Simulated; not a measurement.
AlBFH5O2Si (`O[B](O[SiH3])[AlH][F]`). Total charge 0; spin multiplicity 1.

```xyz
11

O     0.574   -0.915   -2.191
B     0.307   -0.362   -0.974
O    -0.766   -0.880   -0.326
Si   -1.529   -0.613    1.114
Al    1.514    1.230   -0.139
F     1.068    1.796    1.353
H     1.335   -0.536   -2.634
H    -2.669   -1.555    1.175
H    -2.023    0.785    1.177
H    -0.597   -0.871    2.239
H     2.786    1.921   -0.794
```

Task: What are the harmonic wavenumbers in cm⁻¹ at PBE0-D4/def2-TZVP (finite differences of forces, unscaled)? (Estimate.)

Result: Computed: 19, 64, 90, 98, 112, 257, 333, 353, 472, 516, 582, 654, 725, 728, 818, 832, 947, 957, 973, 1042, 1252, 1393, 1908, 2235, 2240, 2256, 3913.

Task: Is this a minimum?

Result: Yes, all 27 modes are real.

Task: Give the ideal-gas thermochemistry at 298.15 K and 1 bar (rigid rotor, harmonic oscillator; point group Cs, symmetry number 1).

Result: Zero-point energy 154.1 kJ/mol; H(298) − E = 180.9 kJ/mol; entropy 410.7 J/(mol·K), of which translation 168.8, rotation 120.3, vibration 121.7; G(298) − E = 58.4 kJ/mol. Modes under 100 cm⁻¹ are hindered rotations or soft bends, so the harmonic entropy is rough.

Task: And at 400, 500, 600, 800 and 1000 K?

Result: 
| T (K) | H − E (kJ/mol) | S (J/mol/K) | G − E (kJ/mol) |
| --- | --- | --- | --- |
| 400 | 195.7 | 453.3 | 14.4 |
| 500 | 212.2 | 490.1 | -32.8 |
| 600 | 230.2 | 522.9 | -83.5 |
| 800 | 269.6 | 579.4 | -193.9 |
| 1000 | 312.1 | 626.7 | -314.6 |

Wall times of runs on this molecule (11 atoms): PBE0-D4/def2-TZVP relaxation, 35 s; PBE0-D4/def2-TZVP vibrational analysis, 1.9 min. They ran on 4 threads (processor not recorded). The program was a development build.
